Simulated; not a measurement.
Species: Pa77+. Configuration: [Ne] 3s2 3p1 5s1 (not the ground configuration).

Method: Dirac Kohn-Sham, PBEsol, spin-unpolarised, spherical densities, point nucleus; open shells fill j = l - 1/2 first; computed with a radial shooting solver on a logarithmic mesh with Libxc functionals.

Energy parts (eV):
total: -520932.53
kinetic: 673268.69
electron-nucleus: -1227168.70
Hartree: 38383.17
exchange-correlation: -5415.69

Orbitals (lengths in bohr, moments of r in powers of bohr):
orbital	occ.	eigenvalue (eV)	<1/r>
1s1/2	2	-120255.1	120.7
2s1/2	2	-28105.05	30.79
2p1/2	2	-27448.79	30.61
2p3/2	4	-23728.07	22.79
3s1/2	2	-11384.75	12.17
3p1/2	1	-11150.57	12.05
3p3/2	0	-10130.40	9.889
5s1/2	1	-3752.540	3.854

The highest occupied level is 5s1/2 at -3752.5 eV. The configuration is held as typed, so some empty levels lie below it. The density falls to 0.001 e/bohr^3 at r = 0.87 bohr.

Run on one thread of a shared host, so times are rough (Arm Neoverse N1): 0.09 s of CPU time, 0.09 s wall, 13 iterations on 2476 mesh points.
